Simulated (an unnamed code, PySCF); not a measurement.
**A set of related gas-phase steps**

Each structure stands at its B3LYP-D3(BJ)/def2-TZVP stationary point, reached from a drawn start (curvature not checked).

(1), H2O (SMILES O) (charge 0, multiplicity 1):
```
atom   x (Å)    y (Å)    z (Å)
----  ------  -------  -------
O     0.0000   0.0000   0.3896
H     0.0000   0.7650  -0.1949
H     0.0000  -0.7650  -0.1949
```

(2), H4O2 (SMILES O.O) (charge 0, multiplicity 1, Z-matrix in Å and degrees):
```
O
H 1 0.9636
H 1 0.9636 2 105.72
H 1 1.9316 2 109.24 3 -117.44
O 4 0.9707 1 172.70 2 57.60
H 5 0.9617 4 105.40 1 180.00
```

(3), H6O3 (SMILES O.O.O) (charge 0, multiplicity 1):
```xyz
9

O      1.60531    -0.07019    -0.04205
H      0.99093     0.69005    -0.08994
H      2.19732     0.10679     0.69497
O     -0.73575     1.42244    -0.12063
H     -1.09394     0.51230    -0.09486
H     -1.07810     1.82271    -0.92583
O     -0.86776    -1.34796    -0.07288
H      0.09999    -1.22215    -0.01186
H     -1.11800    -1.91398     0.66327
```

(4), H8O4 (SMILES O.O.O.O) (charge 0, multiplicity 1):
```xyz
12

O      1.9212    -0.0570     0.0133
H      1.3479     0.7456    -0.0182
H      2.4897     0.0483     0.7821
O      0.0570     1.9212    -0.0133
H     -0.7456     1.3479     0.0182
H     -0.0483     2.4897    -0.7821
O     -1.9212     0.0570     0.0133
H     -1.3479    -0.7456    -0.0182
H     -2.4897    -0.0483     0.7821
O     -0.0570    -1.9212    -0.0133
H      0.7456    -1.3479     0.0182
H      0.0483    -2.4897    -0.7821
```

(5), H10O5 (SMILES O.O.O.O.O) (charge 0, multiplicity 1, Z-matrix in Å and degrees):
```
O
H 1 0.9614
H 1 0.9891 2 106.10
O 3 1.7103 2 144.40 1 175.00
H 4 0.9620 3 115.80 2 112.91
H 4 0.9891 5 105.85 3 -123.41
O 6 1.7087 5 142.52 4 -172.34
H 7 0.9617 6 118.12 5 -128.07
H 7 0.9892 8 106.19 6 125.28
O 9 1.7076 8 144.04 7 173.05
H 10 0.9619 9 116.84 8 128.59
H 10 0.9889 11 106.06 9 -124.45
O 12 1.7098 11 143.88 10 -174.40
H 13 0.9615 12 116.48 11 -126.01
H 13 0.9881 14 106.47 12 125.60
```

| step | quantity | PBE/def2-TZVPPD (kJ/mol) | r2SCAN/def2-TZVPPD (kJ/mol) | B3LYP-D3(BJ)/def2-TZVPPD (kJ/mol) | PBE0/def2-TZVPPD (kJ/mol) | wB97M-V/def2-TZVPPD (kJ/mol) | CCSD(T)/aug-cc-pVDZ (kJ/mol) |
|---|---|---|---|---|---|---|---|
| (2) → 2 (1) | reaction energy | 21.2 | 21.6 | 21.7 | 20.8 | 20.9 | 22.1 |
| (3) → 3 (1) | reaction energy | 67.2 | 70.5 | 68.2 | 65.1 | 66.4 | 67.9 |
| (4) → 4 (1) | reaction energy | 121.5 | 123.2 | 121.9 | 117.1 | 115.9 | 118.8 |
| (5) → 5 (1) | reaction energy | 160.6 | 160.9 | 160.4 | 154.9 | 151.9 | 155.6 |

Right side less left side. No zero-point or thermal terms. One arrangement of each flexible species, with no search for the lowest. No counterpoise correction.

Cores are frozen in the correlated methods.

Codes used: the unnamed code with Gaussian orbitals; PySCF for the D3/D4 terms. All values are computed, each at the level named.

At CCSD(T)/aug-cc-pVDZ the steps run from 22.1 ((2) → 2 (1)) to 155.6 kJ/mol ((5) → 5 (1)); 0 of 4 are downhill as written. PBE/def2-TZVPPD, r2SCAN/def2-TZVPPD, B3LYP-D3(BJ)/def2-TZVPPD, PBE0/def2-TZVPPD, wB97M-V/def2-TZVPPD give the same order. No level here is sure enough to rank the others by; between PBE/def2-TZVPPD and CCSD(T)/aug-cc-pVDZ the widest gap is 5.0 kJ/mol, for (5) → 5 (1).

The steps were written down ahead of the runs, not picked by their results: 4 of 4 stand here.
